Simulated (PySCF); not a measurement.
# Spin-rotation constants: `InChI=1S/C3H9NOSi/c4-1-2-5-3-6/h1,4H,2-3H2,6H3/b4-1-`

Molfile (atoms numbered from 1):
```
C3H9NOSi
     RDKit          3D

 15 14  0  0  0  0  0  0  0  0999 V2000
   -2.6554    0.7953   -0.9280 N   0  0  0  0  0  0  0  0  0  0  0  0
   -2.5135    0.0329    0.0517 C   0  0  0  0  0  0  0  0  0  0  0  0
   -1.2218   -0.4690    0.6409 C   0  0  0  0  0  0  0  0  0  0  0  0
   -0.1342    0.0493   -0.0799 O   0  0  0  0  0  0  0  0  0  0  0  0
    1.1258   -0.3687    0.4021 C   0  0  0  0  0  0  0  0  0  0  0  0
    2.4002    0.4724   -0.7401 Si  0  0  0  0  0  4  0  0  0  0  0  0
   -1.7721    1.0874   -1.3476 H   0  0  0  0  0  0  0  0  0  0  0  0
   -3.4085   -0.3239    0.5550 H   0  0  0  0  0  0  0  0  0  0  0  0
   -1.1691   -0.1663    1.7016 H   0  0  0  0  0  0  0  0  0  0  0  0
   -1.2193   -1.5729    0.6142 H   0  0  0  0  0  0  0  0  0  0  0  0
    1.1974   -1.4655    0.3719 H   0  0  0  0  0  0  0  0  0  0  0  0
    1.2460   -0.0707    1.4535 H   0  0  0  0  0  0  0  0  0  0  0  0
    3.7354    0.0732   -0.2868 H   0  0  0  0  0  0  0  0  0  0  0  0
    2.2263    1.9193   -0.6332 H   0  0  0  0  0  0  0  0  0  0  0  0
    2.1583    0.0152   -2.1066 H   0  0  0  0  0  0  0  0  0  0  0  0
  7  1  1  0
  1  2  2  0
  2  3  1  0
  3  4  1  0
  4  5  1  0
  5  6  1  0
  2  8  1  0
  3  9  1  0
  3 10  1  0
  5 11  1  0
  5 12  1  0
  6 13  1  0
  6 14  1  0
  6 15  1  0
M  END
```

Computed with PySCF, GIAO HF/pcSseg-1 magnetisability, rotational g tensor and spin-rotation constants, non-relativistic, gas phase. Geometry: GFN2-xTB.

**Question.** Give the nuclear spin-rotation constants along the inertial axes (H = +C I·J) beside the isotropic shieldings.

**Answer.** Rotational constants 7.5155, 1.1976, 1.0593 GHz. A star marks the isotopologue with that one atom substituted, in its own axes.
```csv
atom,isotope,Caa (kHz),Cbb (kHz),Ccc (kHz),mean (kHz),σ (ppm)
N1,14N,2.018,0.315,0.014,0.782,-86.4
H7,1H,0.754,-0.024,-0.122,0.202,20.7
H8,1H,0.436,-0.060,-0.109,0.089,24.6
H9,1H,-0.771,-0.063,-0.013,-0.282,28.5
H10,1H,-0.771,-0.063,-0.013,-0.282,28.5
H11,1H,-0.782,-0.070,-0.013,-0.288,29.0
H12,1H,-0.782,-0.070,-0.013,-0.288,29.1
H13,1H,0.056,-0.079,-0.106,-0.043,28.5
H14,1H,-0.714,-0.062,-0.007,-0.261,28.3
H15,1H,-0.714,-0.062,-0.007,-0.261,28.3
C2,13C*,4.231,0.406,0.186,1.607,24.5
C3,13C*,1.262,0.286,0.243,0.597,120.7
O4,17O*,-0.360,-0.041,-0.028,-0.143,352.2
C5,13C*,1.035,0.236,0.233,0.501,139.2
Si6,29Si*,-3.727,-0.607,-0.532,-1.622,455.1
```
For the geometry as given, no vibrational averaging.

**Question.** How do the rotational constants and the g tensor change when H7, H8, H9, H10, H11, H12, H13, H14, H15 are replaced by deuterium?

**Answer.** Constants 5.6569, 1.0673, 0.9385 GHz; g -0.0548, -0.0161, -0.0089, against -0.0712, -0.0182, -0.0100 before.

Timing: the PySCF run behind this (15 atoms in its input) took 12 s of wall time on one thread of Arm Neoverse V2, with a peak memory of 0.75 GiB. The host was shared with other jobs, which can slow a run.
